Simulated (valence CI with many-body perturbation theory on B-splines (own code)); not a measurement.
# E1 line list for Th⁸⁴⁺

Computed by relativistic CI+MBPT: four valence electrons over a frozen Dirac-Fock core [He], a basis of 11 s, 11 p, 10 d, 8 f, 5 g, 2 h functions for each j, with the one-electron correlation potential Σ1, the two-electron term Σ2, the three-electron term Σ3, Breit, model QED; selected CI, second order for the rest, scaled by the run's own slope (own B-spline code, finite nucleus).

No measured spectrum was set against this ion. As an estimate, large intervals hold to a few tenths of a per cent, small ones and those within an open d or f shell to about a per cent. Among the levels kept, up to 1000 cm⁻¹ of a level comes from second order outside the variational space, and about a tenth of that is noise between levels of different J, which matters for small intervals.

Lines 201 to 250 of 573 in falling wavelength, among levels below 24341 eV, chosen from the strongest by gf and those to the six lowest levels. Wavelengths and rates use the calculated energies. Electric multipoles are in the length gauge, E1 and E2 with the static RPA response of the core. Weak lines are less certain than strong ones. Lines between different terms over intervals too small for the method are left out, as are lines whose strength nearly cancels.

Levels are named by their leading jj configuration (3d3/2^4 stands for four electrons in 3d with j = 3/2), which in mixed levels can hold well under half, so a name can repeat and another be missing. Letters in brackets count levels of one name in rising energy.

| λ vac (nm) | Upper | Lower | A (s⁻¹) | S (a.u.) with core polarisation | S without |
| --- | --- | --- | --- | --- | --- |
| 0.3037 | (2s 2p1/2 2p3/2 3p3/2) J=3 [c] | (2s^2 2p1/2 3p3/2) J=2 | 8.34e+13 | 8.07e-03 | 8.08e-03 |
| 0.3036 | (2p1/2^2 2p3/2 3p3/2) J=1 | (2s 2p1/2^2 3p3/2) J=2 | 1.45e+13 | 5.99e-04 | 6.00e-04 |
| 0.3036 | (2p1/2^2 2p3/2 3p3/2) J=3 | (2s 2p1/2^2 3p3/2) J=2 | 6.82e+13 | 6.59e-03 | 6.60e-03 |
| 0.3034 | (2p1/2^2 2p3/2 3d5/2) J=4 | (2s 2p1/2^2 3d5/2) J=3 | 5.83e+13 | 7.23e-03 | 7.24e-03 |
| 0.3032 | (2s 2p1/2 2p3/2 3d3/2) J=2 [c] | (2s^2 2p1/2 3d3/2) J=2 | 9.15e+13 | 6.29e-03 | 6.30e-03 |
| 0.3030 | (2p1/2 2p3/2^3) J=1 | (2s 2p1/2 2p3/2^2) J=0 | 2.30e+13 | 9.48e-04 | 9.49e-04 |
| 0.3030 | (2s 2p1/2 2p3/2 3d3/2) J=2 [d] | (2s^2 2p1/2 3d3/2) J=1 | 8.20e+13 | 5.63e-03 | 5.64e-03 |
| 0.3030 | (2p1/2^2 2p3/2 3d3/2) J=2 | (2s 2p1/2^2 3d3/2) J=2 | 3.55e+13 | 2.43e-03 | 2.44e-03 |
| 0.3030 | (2s 2p1/2 2p3/2 3d3/2) J=1 [d] | (2s^2 2p1/2 3d3/2) J=1 | 8.21e+13 | 3.38e-03 | 3.38e-03 |
| 0.3030 | (2s 2p1/2 2p3/2 3d3/2) J=3 [c] | (2s^2 2p1/2 3d3/2) J=2 | 7.87e+13 | 7.56e-03 | 7.57e-03 |
| 0.3029 | (2s 2p1/2 2p3/2 3p1/2) J=0 | (2s^2 2p1/2 3p1/2) J=1 | 9.87e+13 | 1.35e-03 | 1.36e-03 |
| 0.3029 | (2s 2p1/2 2p3/2 3p1/2) J=1 [b] | (2s^2 2p1/2 3p1/2) J=1 | 9.64e+13 | 3.97e-03 | 3.97e-03 |
| 0.3029 | (2s 2p1/2 2p3/2 3s) J=1 [b] | (2s^2 2p1/2 3s) J=1 | 7.32e+13 | 3.01e-03 | 3.01e-03 |
| 0.3029 | (2s 2p1/2 2p3/2 3s) J=0 | (2s^2 2p1/2 3s) J=1 | 9.83e+13 | 1.35e-03 | 1.35e-03 |
| 0.3028 | (2s 2p1/2 2p3/2 3p1/2) J=2 [c] | (2s^2 2p1/2 3p1/2) J=1 | 8.89e+13 | 6.09e-03 | 6.10e-03 |
| 0.3027 | (2s 2p1/2 2p3/2 3p1/2) J=1 [c] | (2s^2 2p1/2 3p1/2) J=0 | 9.34e+13 | 3.84e-03 | 3.84e-03 |
| 0.3027 | (2s 2p1/2 2p3/2 3d5/2) J=2 [c] | (2s^2 2p1/2 3d5/2) J=3 | 1.05e+13 | 7.17e-04 | 7.18e-04 |
| 0.3026 | (2s 2p1/2 2p3/2 3s) J=1 [b] | (2s^2 2p1/2 3s) J=0 | 2.09e+13 | 8.56e-04 | 8.57e-04 |
| 0.3026 | (2s 2p1/2 2p3/2 3d5/2) J=3 [d] | (2s^2 2p1/2 3d5/2) J=3 | 8.87e+13 | 8.49e-03 | 8.50e-03 |
| 0.3026 | (2p1/2^2 2p3/2 3d3/2) J=2 | (2s 2p1/2^2 3d3/2) J=1 | 3.16e+13 | 2.16e-03 | 2.16e-03 |
| 0.3025 | (2s 2p1/2 2p3/2 3p3/2) J=0 [b] | (2s^2 2p1/2 3p3/2) J=1 | 1.00e+14 | 1.37e-03 | 1.37e-03 |
| 0.3024 | (2p1/2^2 2p3/2 3p1/2) J=1 | (2s 2p1/2^2 3p1/2) J=0 | 4.65e+13 | 1.90e-03 | 1.90e-03 |
| 0.3024 | (2p1/2^2 2p3/2 3d5/2) J=3 | (2s 2p1/2^2 3d5/2) J=2 | 2.65e+13 | 2.53e-03 | 2.53e-03 |
| 0.3024 | (2s 2p1/2 2p3/2 3d3/2) J=1 [c] | (2s^2 2p1/2 3d3/2) J=2 | 8.80e+13 | 3.60e-03 | 3.60e-03 |
| 0.3023 | (2p1/2^2 2p3/2 3d3/2) J=3 | (2s 2p1/2^2 3d3/2) J=2 | 5.92e+13 | 5.65e-03 | 5.66e-03 |
| 0.3022 | (2p1/2^2 2p3/2 3p1/2) J=1 | (2s 2p1/2^2 3p1/2) J=1 | 2.35e+13 | 9.61e-04 | 9.62e-04 |
| 0.3022 | (2p1/2^2 2p3/2 3p1/2) J=2 | (2s 2p1/2^2 3p1/2) J=1 | 6.87e+13 | 4.68e-03 | 4.69e-03 |
| 0.3022 | (2p1/2^2 2p3/2 3d5/2) J=2 | (2s 2p1/2^2 3d5/2) J=3 | 1.60e+13 | 1.09e-03 | 1.09e-03 |
| 0.3021 | (2s 2p1/2 2p3/2 3d5/2) J=2 [d] | (2s^2 2p1/2 3d5/2) J=3 | 8.62e+13 | 5.87e-03 | 5.88e-03 |
| 0.3021 | (2s 2p1/2 2p3/2 3d5/2) J=2 [c] | (2s^2 2p1/2 3d5/2) J=2 | 7.52e+13 | 5.12e-03 | 5.12e-03 |
| 0.3021 | (2s 2p1/2 2p3/2 3d3/2) J=0 [b] | (2s^2 2p1/2 3d3/2) J=1 | 9.79e+13 | 1.33e-03 | 1.33e-03 |
| 0.3021 | (2s 2p1/2 2p3/2 3p3/2) J=2 [d] | (2s^2 2p1/2 3p3/2) J=2 | 8.31e+13 | 5.66e-03 | 5.66e-03 |
| 0.3020 | (2s 2p1/2 2p3/2 3s) J=1 [c] | (2s^2 2p1/2 3s) J=1 | 2.30e+13 | 9.36e-04 | 9.37e-04 |
| 0.3020 | (2s 2p1/2 2p3/2 3p3/2) J=1 [c] | (2s^2 2p1/2 3p3/2) J=1 | 6.61e+13 | 2.70e-03 | 2.70e-03 |
| 0.3020 | (2s 2p1/2 2p3/2 3d5/2) J=1 [c] | (2s^2 2p1/2 3d5/2) J=2 | 8.49e+13 | 3.46e-03 | 3.47e-03 |
| 0.3019 | (2s 2p1/2 2p3/2 3s) J=2 [c] | (2s^2 2p1/2 3s) J=1 | 8.64e+13 | 5.87e-03 | 5.88e-03 |
| 0.3019 | (2s 2p1/2 2p3/2 3p3/2) J=1 [c] | (2s^2 2p1/2 3p3/2) J=2 | 2.45e+13 | 9.98e-04 | 9.99e-04 |
| 0.3018 | (2p1/2^2 2p3/2 3d3/2) J=1 | (2s 2p1/2^2 3d3/2) J=2 | 1.26e+13 | 5.12e-04 | 5.13e-04 |
| 0.3017 | (2s 2p1/2 2p3/2 3s) J=1 [c] | (2s^2 2p1/2 3s) J=0 | 6.79e+13 | 2.76e-03 | 2.77e-03 |
| 0.3017 | (2s 2p1/2 2p3/2^2) J=0 | (2s^2 2p1/2 2p3/2) J=1 | 7.30e+13 | 9.89e-04 | 9.90e-04 |
| 0.3016 | (2s 2p1/2 2p3/2 3d5/2) J=2 [d] | (2s^2 2p1/2 3d5/2) J=2 | 8.15e+12 | 5.52e-04 | 5.53e-04 |
| 0.3014 | (2p1/2^2 2p3/2 3d3/2) J=1 | (2s 2p1/2^2 3d3/2) J=1 | 5.93e+13 | 2.40e-03 | 2.41e-03 |
| 0.3014 | (2s 2p1/2 2p3/2 3p3/2) J=1 [d] | (2s^2 2p1/2 3p3/2) J=1 | 2.34e+13 | 9.47e-04 | 9.48e-04 |
| 0.3013 | (2s 2p1/2 2p3/2 3p3/2) J=1 [d] | (2s^2 2p1/2 3p3/2) J=2 | 6.57e+13 | 2.66e-03 | 2.66e-03 |
| 0.3013 | (2p1/2^2 2p3/2 3s) J=2 | (2s 2p1/2^2 3s) J=1 | 6.81e+13 | 4.60e-03 | 4.60e-03 |
| 0.3011 | (2p1/2^2 2p3/2 3p3/2) J=2 | (2s 2p1/2^2 3p3/2) J=1 | 3.07e+13 | 2.07e-03 | 2.07e-03 |
| 0.3010 | (2s 2p1/2^2 2p3/2) J=1 | (2s^2 2p1/2^2) J=0 | 9.47e+13 | 3.82e-03 | 3.83e-03 |
| 0.3009 | (2p1/2^2 2p3/2 3d5/2) J=1 | (2s 2p1/2^2 3d5/2) J=2 | 7.16e+13 | 2.89e-03 | 2.89e-03 |
| 0.3008 | (2p1/2^2 2p3/2 3d5/2) J=3 | (2s 2p1/2^2 3d5/2) J=3 | 3.88e+13 | 3.65e-03 | 3.66e-03 |
| 0.3008 | (2p1/2^2 2p3/2 3d3/2) J=0 | (2s 2p1/2^2 3d3/2) J=1 | 7.36e+13 | 9.88e-04 | 9.89e-04 |

The calculation behind this took 1.7 min of wall time on one thread of Arm Neoverse V1. The host was shared, so the time is rough.
